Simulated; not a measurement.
Input:

Input:
```yaml
crystal:
  periodic: [false, false, false]
  atoms:
    - {symbol: B, position_ang: [0.77817726, -0.09474492, -0.01515003]}
    - {symbol: N, position_ang: [-0.52344474, 0.06373063, 0.01019074]}
    - {symbol: H, position_ang: [1.93787378, -0.23594071, -0.03772771]}
    - {symbol: H, position_ang: [-0.97808876, 0.97067254, 0.12878220]}
    - {symbol: H, position_ang: [-1.18655813, -0.70712167, -0.08663953]}
basis:
  gaussian:
    orbitals: def2-TZVPD
hamiltonian:
  xc: {name: r2SCANh}
total_charge: 1
output: {forces: true}
```

Question: Predict the final energy.

Answer: -81.08121 Eh (r2SCANh/def2-TZVPD). The basis has 101 functions.
